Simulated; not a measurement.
Consider the formal hydrolysis of the Si–Si bond: `C[SiH]([SiH3])[SbH2]` + H₂O → `C[SiH](O)[SbH2]` + SiH₄.

Isolated molecules relaxed with PBE0-D4/def2-TZVP; ΔE leaves out vibrations. CCSD(T)/CBS adds triple-zeta CCSD(T) − MP2 to the extrapolated MP2 energy (def2 sets, frozen cores). This one scheme is used for every species. def2 core potentials past Kr. For Sb outer-core shells are correlated without core-valence functions, which leaves a few kJ/mol of doubt a bond. Each species was taken in one conformer, which may not be the lowest.

```json
{"species": "`C[SiH]([SiH3])[SbH2]`", "CCSD(T)/CBS(def2) energy (Eh)": "-861.64112"}
{"species": "H₂O", "CCSD(T)/CBS(def2) energy (Eh)": "-76.37941"}
{"species": "`C[SiH](O)[SbH2]`", "CCSD(T)/CBS(def2) energy (Eh)": "-646.58644"}
{"species": "SiH₄", "CCSD(T)/CBS(def2) energy (Eh)": "-291.46306"}
```

Problem. Work out ΔE.

Solution. ΔE = (-646.58644) + (-291.46306) − (-861.64112) − (-76.37941) = -0.02897 Eh = -18.2 kcal/mol.

Largest T1 diagnostic among the species: 0.013.

In def2-TZVPP, CCSD(T) changes the Hartree–Fock value by +6.7 kcal/mol (the triples alone add +1.0 kcal/mol) and MP2 changes it by +5.8 kcal/mol. The D4 term adds +2.0 kcal/mol with B3LYP and +1.2 kcal/mol with PBE0; it sums over pairs of atoms, weighted by their polarisabilities, and B3LYP, whose exchange is more repulsive, gets the larger term.

B3LYP here is the variant with VWN-RPA as its local correlation; programs differ in this.

Wall times of runs on species here (3 to 13 atoms): PBE0-D4/def2-TZVPP single point (4 runs), 0.2 to 8 s each; PBE0-D4/def2-TZVP vibrational analysis (3 runs), 0.8 s to 5.2 min each; PBE0-D4/def2-TZVP relaxation (4 runs), 0.8 to 65 s each; CCSD(T)/def2-TZVPP single point (4 runs), 0.3 s to 10 min each. They ran on 2 to 4 threads of Arm Neoverse N1 or Arm Neoverse V1 (where recorded). Some hosts were shared, and the program was a development build.
